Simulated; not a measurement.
Polarisabilities and homonuclear dispersion coefficients (atomic units). Level of theory: scalar-relativistic Kohn-Sham, LDA (Slater exchange, Perdew-Wang correlation), spin-polarised, spherical densities, finite nucleus; open shells are filled with parallel spins first (spin-orbit coupling, left out, can overturn this in heavy ions); Fermi nuclear charge, rms radius of each element as measured or else 0.836 A^(1/3) + 0.57 fm (a radial shooting solver on a logarithmic mesh with Libxc functionals). Response by self-consistent Sternheimer equations with the Hartree and adiabatic LDA kernel, the relativistic mass of each level held fixed and spin-orbit coupling left out. For heavy and open-shell atoms this level of theory can miss by tens of per cent. "Uncoupled" leaves out the induced potential. Quadrupole and octupole values are given only where no p, d or f shell is open.

species,configuration,alpha1 (bohr^3),"alpha1, uncoupled",alpha2 (bohr^5),alpha3 (bohr^7),C6,C8,recommended alpha1
Bi+,[Hg] 6p2,27.21,42.74,-,-,250.9,-,-
I3+,[Kr] 4d10 5s2 5p2,9.848,16.88,-,-,55.85,-,-
Mg,[Ne] 3s2,71.01,121.3,863.1,16580,618.3,43350,71.2 +/- 0.4
Es,[Rn] 5f11 7s2,113.6,205.5,-,-,1597,-,118 +/- 20
Ne,[Ne],3.057,3.490,9.689,65.38,7.409,114.9,2.6611 +/- 3e-05
Db,[Rn] 5f14 6d3 7s2,75.78,155.6,-,-,969.8,-,42 +/- 4
Ti2+,[Ar] 3d2,5.271,6.576,-,-,15.77,-,-
Fm+,[Rn] 5f12 7s1,45.16,74.12,-,-,386.6,-,-

Recommended values: Schwerdtfeger and Nagle, table of static dipole polarisabilities (2023 update), measured or computed.

Cost: 8 timed runs behind this needed 0.5 to 12 s of wall time each (median 3.5 s), on one thread (processor not recorded).
